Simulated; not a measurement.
# Energy profile

The step: C₂H₁₂AlNSi₂ ([CH3][Al]([CH3])[N]([SiH3])[SiH3]) + NH₃ → CH₁₁AlN₂Si₂ ([CH3][Al]([NH2])[N]([SiH3])[SiH3]) + CH₄; bonds formed: C2–H7; dative contacts that become bonds: Al1–N8; bonds broken: Al1–C2, H7–N8 (atoms numbered as in the saddle structure below).

| atom | x (Å) | y (Å) | z (Å) |
| --- | --- | --- | --- |
| Al1 | -0.3868 | 0.0479 | -0.5720 |
| C2 | 1.4395 | 0.3996 | -1.6726 |
| C3 | -1.5107 | -1.1795 | -1.5817 |
| N4 | 0.0449 | -0.2404 | 1.1774 |
| Si5 | -0.2015 | 0.9539 | 2.3874 |
| Si6 | 0.6942 | -1.7728 | 1.6155 |
| H7 | 0.4454 | 1.3927 | -1.4137 |
| N8 | -0.6780 | 1.9029 | -0.8910 |
| H9 | 1.6292 | -0.6548 | -1.4152 |
| H10 | 2.2975 | 0.9464 | -1.2741 |
| H11 | 1.4613 | 0.4377 | -2.7641 |
| H12 | -1.1073 | -2.1965 | -1.5816 |
| H13 | -1.6164 | -0.8748 | -2.6276 |
| H14 | -2.5170 | -1.2349 | -1.1541 |
| H15 | 0.3878 | 2.2673 | 1.9855 |
| H16 | -1.6436 | 1.2086 | 2.6679 |
| H17 | 0.4466 | 0.5292 | 3.6602 |
| H18 | -0.2114 | -2.5663 | 2.4939 |
| H19 | 0.9156 | -2.5533 | 0.3627 |
| H20 | 2.0010 | -1.6509 | 2.3202 |
| H21 | -1.3859 | 2.2288 | -1.5344 |
| H22 | -0.5045 | 2.6093 | -0.1885 |

Electronic energies by CCSD(T) at an estimated basis limit (MP2 extrapolated from triple and quadruple zeta, plus CCSD(T) − MP2 in triple zeta), on PBE0-D4/def2-TZVP structures; C₂H₁₅AlN₂Si₂, singlet; no counterpoise correction. Basis: def2-TZVPP and def2-QZVPP; cores frozen in the correlated methods. Extrapolation: Hartree–Fock as exp(−7.88 √X), correlation as X^−2.97.

Q: Give the profile in kcal/mol, counted from the separated reactants. (To be estimated.)

A: By the calculation:
```tsv
point	kcal/mol
separated: C₂H₁₂AlNSi₂ (linked as [CH3][Al]([CH3])[N]([SiH3])[SiH3]; Al1, C2, C3, N4, Si5, Si6, H9, H10, H11, H12, H13, H14, H15, H16, H17, H18, H19, H20; singlet) + NH₃ (H7, N8, H21, H22; singlet)	0.00
start structure	-26.98
saddle	8.05
end structure	-25.40
separated: CH₁₁AlN₂Si₂ (linked as [CH3][Al]([NH2])[N]([SiH3])[SiH3]; Al1, C3, N4, Si5, Si6, N8, H12, H13, H14, H15, H16, H17, H18, H19, H20, H21, H22; singlet) + CH₄ (C2, H7, H9, H10, H11; singlet)	-23.37
```

The T1 diagnostic stays at or below 0.012.

The step is the kind of exchange with an N–H group that builds nitride films in atomic layer and chemical vapour deposition. Here a small cluster stands in for the surface site.

For scale, one of the runs: CCSD(T)/def2-TZVPP, 460 basis functions, launched by `dft run in.yaml --threads 4 --pin off --events-out ev --progress --plain --max-ram 63488MiB --backend cuda --devices 0, --max-vram 37GiB`. Time: 34 s of wall clock on 4 CPU threads of an AMD EPYC 7R13 and a share of one NVIDIA H100; the host was shared. Peak host memory: 1.2 GiB.
